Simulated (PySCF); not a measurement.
Several molecules and their computed UV-vis stick spectra, shuffled. Method used: PySCF 2.14.0, density-fitted response routines, TDDFT B3LYP/def2-SVPD, vertical, gas phase, core orbitals frozen in the response. Geometries: PBE0-D3(BJ)/def2-SVP; one conformer of each isolated species. Triplets are in the Tamm–Dancoff approximation. Atoms past krypton carry core potentials; spin–orbit coupling is left out.

A. `C=C(F)SCF`
B. `C=CC(=O)C#N`
C. `CO[C@H](C)C(F)(F)C(F)(F)F`
D. `C1[C@H](F)S[C@@H]1F`
E. `[CH3][Sn]([CH3])([CH3])[GeH3]`

Lowest singlet levels (six at most, fewer where fewer were computed) with oscillator strengths:

1. 5.05 eV (f 0.001); 6.58 eV (f 0.045); 6.76 eV (f 0.036); 6.96 eV (f 0.007); 7.40 eV (f 0.013); 7.58 eV (f 0.019); T1 4.58 eV
2. 5.46 eV (f 0.026); 5.99 eV (f 0.156); 6.39 eV (f 0.014); 6.78 eV (f 0.031); 6.96 eV (f 0.015); 7.19 eV (f 0.042); T1 4.08 eV
3. 3.50 eV (f 0.000); 5.16 eV (f 0.215); 5.39 eV (f 0.000); 6.02 eV (f 0.082); 6.40 eV (f 0.005); 6.64 eV (f 0.000); T1 3.00 eV
4. 7.29 eV (f 0.018); 7.72 eV (f 0.008); 7.91 eV (f 0.004); 8.18 eV (f 0.027); 8.33 eV (f 0.003); 8.77 eV (f 0.022); T1 7.14 eV
5. 6.10 eV (f 0.154); 6.52 eV (f 0.076 summed over 2 states); 6.69 eV (f 0.082); 6.70 eV (f 0.088); 6.78 eV (f 0.212); 7.03 eV (f 0.000); T1 5.59 eV

**Question.** Which spectrum belongs to which structure?

**Answer.** 1 = D, 2 = A, 3 = B, 4 = C, 5 = E.
- A: S1 at 5.46 eV, HOMO→LUMO (50%), HOMO→LUMO+1 (44%); Löwdin shares by element: HOMO carbon 51%, sulfur 38%; LUMO carbon 59%, sulfur 20% (atoms not listed hold the other 20%); HOMO -6.89 and LUMO -0.58 eV.
- B: S1 at 3.50 eV, HOMO→LUMO (99%); Löwdin shares by element: HOMO oxygen 66%, carbon 26% or more; LUMO carbon 42% or more, oxygen 23%, nitrogen 11% (atoms not listed hold the other 24%); HOMO -8.62 and LUMO -3.52 eV; point group Cs, 3 of its 6 listed states under f = 0.0005.
- C: S1 at 7.29 eV, HOMO→LUMO (95%); Löwdin shares by element: HOMO oxygen 55%, carbon 18% or more, hydrogen 6% or more (atoms not listed hold the other 21%); LUMO carbon 35% or more, hydrogen 12% or more (atoms not listed hold the other 52%); HOMO -7.92 and LUMO 0.34 eV.
- D: S1 at 5.05 eV, HOMO→LUMO (99%); Löwdin shares by element: HOMO sulfur 73%, carbon 16% or more; LUMO sulfur 55%, carbon 29% or more (atoms not listed hold the other 16%); HOMO -7.33 and LUMO -0.85 eV; point group Cs.
- E: S1 at 6.10 eV, HOMO→LUMO (95%); Löwdin shares by element: HOMO germanium 35%, tin 24%, carbon 12% or more (atoms not listed hold the other 28%); LUMO germanium 24%, tin 21%, hydrogen 13% or more (atoms not listed hold the other 42%); HOMO -7.08 and LUMO -0.28 eV.

Timing: 5 timed runs behind this (TDDFT B3LYP/def2-SVPD; inputs of 9 to 18 atoms) took 30 s to 3.4 min of wall time each (median 50 s), on 1 to 2 threads of various Arm Neoverse and Intel Xeon processors (where recorded). Some hosts were shared with other jobs, which can slow a run.
